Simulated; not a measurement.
[Ni(dmso-O)(H2O)5]2+ (C2H16NiO6S²⁺), relaxed as a triplet with UKS PBE-D4/def2-SVP, starting from the GFN2-xTB (ALPB water) geometry. Force threshold 0.03 eV/Å.

Start:

```xyz
26

Ni    0.861   -0.739    0.462
O    -0.004    0.905   -0.403
S    -1.420    0.794   -0.942
C    -1.381    1.880   -2.405
C    -2.390    1.884    0.140
H    -2.398    2.013   -2.756
H    -0.940    2.834   -2.138
H    -0.790    1.407   -3.180
H    -1.932    2.865    0.188
H    -2.424    1.438    1.127
H    -3.395    1.953   -0.259
O     1.840   -2.416    1.368
H     1.787   -3.250    0.888
H     1.823   -2.628    2.307
O    -1.049   -1.176    1.353
H    -1.097   -0.999    2.301
H    -1.467   -2.035    1.210
O     2.682   -0.349   -0.570
H     3.509   -0.738   -0.263
H     2.880    0.521   -0.932
O     1.285    0.416    2.208
H     1.113    1.361    2.128
H     2.106    0.317    2.703
O     0.350   -2.054   -1.141
H     0.982   -2.077   -1.871
H    -0.531   -2.126   -1.524
```

| step | energy (eV) | largest force component (eV/Å) | SCF passes |
| --- | --- | --- | --- |
| 1 | -66436.5783 | 2.099 | 59 |
| 2 | -66436.8443 | 1.078 | 24 |
| 3 | -66436.9154 | 0.462 | 27 |
| 4 | -66436.9290 | 0.294 | 23 |
| 5 | -66436.9428 | 0.118 | 23 |
| 6 | -66436.9485 | 0.125 | 23 |
| 7 | -66436.9520 | 0.094 | 22 |
| 8 | -66436.9540 | 0.071 | 24 |
| 9 | -66436.9554 | 0.034 | 25 |
| 10 | -66436.9563 | 0.022 | 24 |
| 11 | -66436.9567 | 0.046 | 23 |
| 12 | -66436.9568 | 0.021 | 18 |

Force components are those of the run's own axes.

End:

```xyz
26

Ni    0.7886   -0.8297    0.4820
O     0.0464    0.8629   -0.3046
S    -1.3209    0.8738   -1.1176
C    -1.0979    2.2346   -2.2872
C    -2.5300    1.5987    0.0189
H    -2.0581    2.3901   -2.8192
H    -0.7923    3.1448   -1.7357
H    -0.3197    1.9222   -3.0086
H    -2.1537    2.5709    0.3927
H    -2.6566    0.8657    0.8370
H    -3.4892    1.7243   -0.5232
O     1.8506   -2.4318    1.3026
H     1.7112   -3.3005    0.8734
H     2.0598   -2.6248    2.2380
O    -0.9658   -1.1410    1.5789
H    -0.8779   -0.6585    2.4285
H    -1.3112   -2.0256    1.8178
O     2.4645   -0.5366   -0.7077
H     3.3444   -0.8582   -0.4236
H     2.6032    0.3518   -1.0940
O     1.1916    0.5195    2.0264
H     0.9298    1.3803    1.6301
H     2.0283    0.6787    2.5087
O     0.2859   -2.2086   -0.9922
H     0.8784   -2.1326   -1.7692
H    -0.6095   -2.3705   -1.3519
```

By distances, no bond broke or formed. The bond that changes most is O2–S3, from 1.52 to 1.59 Å (atoms count from 1). A close non-bonded pair moves further: O2–H22, from 2.80 to 2.19 Å.

The force fell under the threshold at step 10, but the optimiser went on. No frequencies were taken in this run, so the end may be a saddle point.

Hardware: 4 threads of Arm Neoverse V1 on a shared host. Wall time 83 s.
